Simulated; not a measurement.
Reactions of `[SiH3][SiH2]I`.

Calculated with an electronic-structure code (gas phase, PBE0-D4/def2-TZVP geometries, no zero-point term in ΔE). CBS: MP2 limit from def2 TZ/QZ plus the TZ coupled-cluster correction, frozen cores. This one scheme is used for every species. Functionals use def2-TZVPP. B3LYP here is the variant with VWN-RPA as its local correlation; programs differ in this. def2 core potentials past Kr. For As, Br, Ge, I outer-core shells are correlated without core-valence functions, which leaves a few kJ/mol of doubt a bond. Scalar relativity is left out up to krypton. Each species was taken in one conformer, which may not be the lowest.

| reaction | B3LYP-D4 (kJ/mol) | r2SCAN-D4 (kJ/mol) | PBE0-D4 (kJ/mol) |
| --- | --- | --- | --- |
| `[SiH3][SiH2]I` → `[SiH3]I` + `[SiH2]` | 239 | 266 | 262 |
| `[SiH3][SiH2]I` + `[SH][GeH3]` → `[SiH3][SiH2][S][GeH3]` + HI | 21 | 23 | 23 |
| `[SiH3][SiH2]I` + H–F → `F[SiH2][SiH3]` + HI | -38 | -34 | -22 |
| `[SiH3][SiH2]I` + `[AsH3]` → `[SiH3][AsH2]` + `[SiH3]I` | -22 | -22 | -19 |
| `[SiH3][SiH2]I` + `BS[SiH3]` → `BS[SiH2][SiH2][SiH3]` + HI | 69 | 70 | 65 |
| `[SiH3][SiH2]I` + `OB(O)Br` → `OB(Br)O[SiH3]` + `[SiH3]I` | -85 | -79 | -67 |
| `[SiH3][SiH2]I` + H₂ → `[SiH3]I` + SiH₄ | -15 | -9 | -6 |
| `[SiH3][SiH2]I` + `[NH2][AlH][OH]` → `[NH2][AlH][O][SiH2][SiH3]` + HI | -24 | -16 | -9 |
| `[SiH3][SiH2]I` + `NC(N)(F)F` → `NC(F)(F)N[SiH3]` + `[SiH3]I` | -38 | -33 | -25 |
| `[SiH3][SiH2]I` + NH₃ → `N[SiH2]I` + SiH₄ | -55 | -52 | -43 |

Give the CCSD(T)/CBS values in the same order. (Best estimate.)

Computed: 243, 25, -26, -24, 77, -85, -13, -13, -38, -52 kJ/mol.

Largest T1 diagnostic: 0.015, for `BS[SiH2][SiH2][SiH3]`.

Wall times of runs on species here (2 to 14 atoms): PBE0-D4/def2-TZVPP single point (22 runs), 0.05 to 9.6 s each on 2 to 4 threads; PBE0-D4/def2-TZVP vibrational analysis (19 runs), 0.15 s to 5.1 min each on 2 to 4 threads, plus one NVIDIA H100 GPU for one of the runs. They ran on various AMD EPYC, Arm Neoverse and Intel Xeon processors (where recorded). Some hosts and some GPUs were shared, and the program was a development build.
